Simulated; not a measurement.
Md3+, 98 electrons, occupied as [Rn] 5f11 7s1 (not the ground configuration).

All-electron calculation, scalar-relativistic Kohn-Sham, r2SCAN, spin-polarised, spherical densities, finite nucleus; open shells are filled with parallel spins first (spin-orbit coupling, left out, can overturn this in heavy ions); meta-GGA in the generalised Kohn-Sham scheme; Fermi nuclear charge, rms radius 5.89 fm (estimated from 0.836 A^(1/3) + 0.57 fm). Program: a radial shooting solver on a logarithmic mesh with Libxc functionals.

Energy parts (eV):
total: -969012.31
kinetic: 1190730.41
electron-nucleus: -2496693.32
Hartree: 352176.55
exchange-correlation: -15225.96

Orbitals (lengths in bohr, moments of r in powers of bohr):
| orbital | occ. | eigenvalue (eV) | <r^2> |
|---|---|---|---|
| 1s up | 1 | -146403.6 | 0.0001988 |
| 1s down | 1 | -146403.6 | 0.0001988 |
| 2s up | 1 | -28478.72 | 0.002930 |
| 2s down | 1 | -28478.71 | 0.002930 |
| 2p up | 3 | -22787.17 | 0.002775 |
| 2p down | 3 | -22787.15 | 0.002775 |
| 3s up | 1 | -7443.910 | 0.01881 |
| 3s down | 1 | -7443.203 | 0.01880 |
| 3p up | 3 | -5892.715 | 0.02104 |
| 3p down | 3 | -5891.955 | 0.02104 |
| 3d up | 5 | -4733.744 | 0.01771 |
| 3d down | 5 | -4733.156 | 0.01771 |
| 4s up | 1 | -2032.216 | 0.08508 |
| 4s down | 1 | -2031.883 | 0.08510 |
| 4p up | 3 | -1526.200 | 0.1021 |
| 4p down | 3 | -1526.000 | 0.1021 |
| 4d up | 5 | -1082.319 | 0.1104 |
| 4d down | 5 | -1082.054 | 0.1104 |
| 4f up | 7 | -637.1922 | 0.1041 |
| 4f down | 7 | -636.6074 | 0.1041 |
| 5s up | 1 | -500.2808 | 0.3479 |
| 5s down | 1 | -498.4385 | 0.3468 |
| 5p up | 3 | -338.6580 | 0.4489 |
| 5p down | 3 | -336.1525 | 0.4474 |
| 5d up | 5 | -185.3843 | 0.5994 |
| 5d down | 5 | -182.4797 | 0.5987 |
| 6s up | 1 | -100.2548 | 1.613 |
| 6s down | 1 | -98.2566 | 1.636 |
| 6p up | 3 | -60.3628 | 2.489 |
| 6p down | 3 | -59.0490 | 2.495 |
| 5f up | 7 | -44.3111 | 1.183 |
| 5f down | 4 | -41.5787 | 1.208 |
| 7s up | 1 | -27.5252 | 8.747 |
| 7s down | 0 | -24.9108 | 9.070 |

The highest occupied level is 7s up at -27.525 eV. Spin moment in Bohr magnetons: 4. Summed over all electrons, <r^2> = 53.15 bohr^2, which gives a Langevin (diamagnetic) susceptibility term of -42.1 x 10^-6 cm^3/mol. The electron density at the nucleus is 1.495e+07 e/bohr^3 (large components only). The density falls to 0.001 e/bohr^3 at r = 3.89 bohr.

The run behind this took 0.34 s of wall time on one thread (processor not recorded).
